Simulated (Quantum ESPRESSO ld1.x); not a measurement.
Results of a calculation; reference values are marked as such.
Species: Zr4+. Configuration: [Ar] 3d8 4s2 4p6 4f2 (not the ground configuration). Code: ld1.x of Quantum ESPRESSO 7.5. Model: scalar-relativistic Kohn-Sham, LDA (Slater exchange, VWN5 correlation), spin-polarised, spherical densities, point nucleus; open shells are filled with parallel spins first.

Normalised radial functions P(r) = r R(r), r in bohr:

```
   r/bohr * 4s up, o 4p up, + 4f down (the largest magnitude, 1.11, reaches the edge; | marks zero, & curves that meet)
 0.001255                             &*
  0.00166                             &*
 0.002197                             & *
 0.002906                             & *
 0.003845                             &  *
 0.005088                             &  *
 0.006732                             &   *
 0.008907                             +o   *
  0.01179                             +o   *
  0.01559                             +o    *
  0.02063                             + o   *
  0.02752                             +  o *
  0.03641                             +  * o
  0.04818                             &      o
  0.06374                         *   +       o
  0.08434                     *       +        o
   0.1116                   *         +       o
   0.1477                      *      +  o
   0.1954                         o   +*
   0.2585                  o          |+         *
    0.342               o             | +            *
   0.4525                     o       |  +     *
   0.5988                      *      |    &
   0.7922       *                     |       +          o
    1.048  *                          |          +             o
    1.387         *                   |             +       o
    1.835                   *         |           o  +
    2.428                          *  |    o         +
    3.213                             *o          +
    4.251                             &      +
    5.624                             &  +
    7.442                             &+
```

4s up: eigenvalue -115.83 eV, 3 radial nodes at r = 0.0471, 0.190, 0.537 bohr, <r> = 1.11 bohr, 90 % of the charge inside 1.60 bohr. 4p up: eigenvalue -90.889 eV, 2 radial nodes at r = 0.169, 0.545 bohr, <r> = 1.20 bohr, 90 % of the charge inside 1.76 bohr. 4f down (empty): eigenvalue -21.732 eV, 0 radial nodes, <r> = 2.47 bohr, 90 % of the charge inside 3.90 bohr.

The calculation behind this took 0.76 s (wall time) on one thread (processor not recorded).
